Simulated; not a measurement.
The numbers below are computed, except where a source is named.
Q: Coulomb parameter of the 5f shell of the californium ion Cf3+ in the model configuration [Rn] 5f8 7s1, as a second difference U = [E(n + 1) + E(n - 1) - 2 E(n)] / (1)^2 with all orbitals relaxed. "Bare": the charge of the atom changes with n. "Screened": the 7s shell takes up the change at fixed total charge, which measures U(5f,5f) + U(7s,7s) - 2 U(5f,7s). Level of theory: Dirac Kohn-Sham, PBE, spin-unpolarised, spherical densities, finite nucleus; open shells are shared between the two j in proportion to 2j + 1; Fermi nuclear charge, rms radius 5.84 fm (estimated from 0.836 A^(1/3) + 0.57 fm) (a radial shooting solver on a logarithmic mesh with Libxc functionals). Estimate both.

A: U(bare) = 15.870 eV, U(screened by 7s) = 4.756 eV.

Run times: 5 timed runs behind this took 0.2 to 0.22 s of wall time each (median 0.2 s), on one thread (processor not recorded).
